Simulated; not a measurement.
Consider the hydrogenolysis of a C–C bond: `CC1(I)CO1` + H₂ → `IC1CO1` + CH₄.

Gas-phase electronic energies from the program, PBE0-D4/def2-TZVP geometries. CBS: MP2 limit from def2 TZ/QZ plus the TZ coupled-cluster correction, frozen cores. This one scheme is used for every species. Functionals use def2-TZVPP. def2 core potentials past Kr. For I outer-core shells are correlated without core-valence functions, which leaves a few kJ/mol of doubt a bond.

```tsv
level	ΔE (kcal/mol)
r2SCAN	-11.2
SCS-MP2/def2-TZVPP	-10.5
CCSD/def2-TZVPP	-11.9
SCS-MP2/def2-QZVPP	-10.3
```

Q: What does CCSD(T)/CBS give? (Best estimate.)

A: Computed: -10.3 kcal/mol. The listed levels differ from it by -0.9, -0.2, -1.6, 0.0 kcal/mol.

Largest T1 diagnostic among the species: 0.011.

The D4 term adds +2.7 kcal/mol with B3LYP and +1.4 kcal/mol with PBE0; it sums over pairs of atoms, weighted by their polarisabilities, and B3LYP, whose exchange is more repulsive, gets the larger term. Leaving LDA and LC-ωPBE aside and taking each functional with its dispersion term where it has one, the values, not all of them listed here, spread over 3.1 kcal/mol, from B2PLYP to revPBE-D4. LDA lies +3.1 kcal/mol from PBE without D4. In def2-TZVPP, CCSD(T) changes the Hartree–Fock value by +5.7 kcal/mol (the triples alone add +1.2 kcal/mol) and MP2 changes it by +7.3 kcal/mol.

CCSD(T)/CBS has its own doubt, a few kJ/mol and more with outer-core shells, so smaller differences from it don't rank the levels.

B3LYP here is the variant with VWN-RPA as its local correlation; programs differ in this.

Wall-clock times of runs on species here (2 to 10 atoms): revPBE-D4/def2-TZVPP single point (4 runs), 0.1 to 2.4 s each on 2 to 4 threads; CCSD(T)/def2-QZVPP single point (2 runs), 0.15 to 4.8 s each on 2 threads; PBE0-D4/def2-TZVP relaxation (4 runs), 0.15 to 31 s each on 2 to 4 threads; CCSD(T)/def2-TZVPP single point (4 runs), 0.1 s to 4.4 min each on 2 to 4 threads. The processor was Arm Neoverse V1 (where recorded). Some hosts were shared, so the times are rough. The program was a development build.
